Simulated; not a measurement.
Task: Successive ionisation energies (eV) of one element, from differences of total energies of ions in their ground configurations, starting at charge 22: 625.61, 654.42, 682.89, 720.28, 750.03, 779.40, 861.88, 895.63, 1174.6, 1235.0, 1296.3, 1358.6, 1421.9, 1486.1, 1551.1, 1634.5, 1702.6, 1771.5, 1841.4, 1912.1, 1983.6, 2055.9. Method: non-relativistic Kohn-Sham, TPSS, spin-polarised, spherical densities, point nucleus; open shells are filled with parallel spins first (spin-orbit coupling, left out, can overturn this in heavy ions); meta-GGA in the generalised Kohn-Sham scheme; relativity is left out, which matters for an element this heavy; computed with a radial shooting solver on a logarithmic mesh with Libxc functionals. Which element is it?

Result: Thorium (Z = 90). The first species listed is Th22+ in [Xe] 4f14, the last Th43+ in [Kr] 4d10 4f1.

Timing: 23 timed runs behind this took 0.15 to 0.24 s of wall time each (median 0.19 s), on one thread (processor not recorded).
